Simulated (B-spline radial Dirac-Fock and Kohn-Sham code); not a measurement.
What relativity does to the binding energies of Th¹⁷⁺

System: thorium as Th¹⁷⁺, configuration 1s2 2s2 2p6 3s2 3p6 3d10 4s2 4p6 4d10 4f14 5s2 5p6 5d5.

Both columns are ΔSCF binding energies of the configuration average from a radial atomic solver: non-relativistic Hartree-Fock with a point nucleus, and Dirac-Fock with a finite nucleus and the Coulomb interaction alone, averaged over the two j levels with weights 2j+1.

```csv
shell,Hartree-Fock (eV),Dirac-Fock (eV),shift (eV),shift (%)
1s,96882.9,110674.5,+13791.66,+14.24
2s,17128.7,20918.9,+3790.28,+22.13
2p,16543.8,17846.2,+1302.40,+7.87
3s,4580.6,5553.5,+972.94,+21.24
3p,4296.9,4670.5,+373.63,+8.70
3d,3772.8,3746.6,-26.16,-0.69
4s,1412.7,1676.1,+263.48,+18.65
4p,1281.7,1378.9,+97.19,+7.58
4d,1039.3,1030.6,-8.69,-0.84
4f,704.4,673.2,-31.24,-4.43
5s,543.7,612.4,+68.70,+12.64
5p,487.8,511.4,+23.58,+4.83
5d,395.2,392.2,-2.98,-0.75
```

Relativity binds 1s, 2s, 2p, 3s, 3p, 4s, 4p, 5s, 5p more strongly, among those listed most of all 2s in relative terms, and 3d, 4d, 4f, 5d more weakly, because the contracted s and p shells screen the nucleus better.

Values without a named source are computed, but for edge energies of neutral atoms, which are taken from tables.
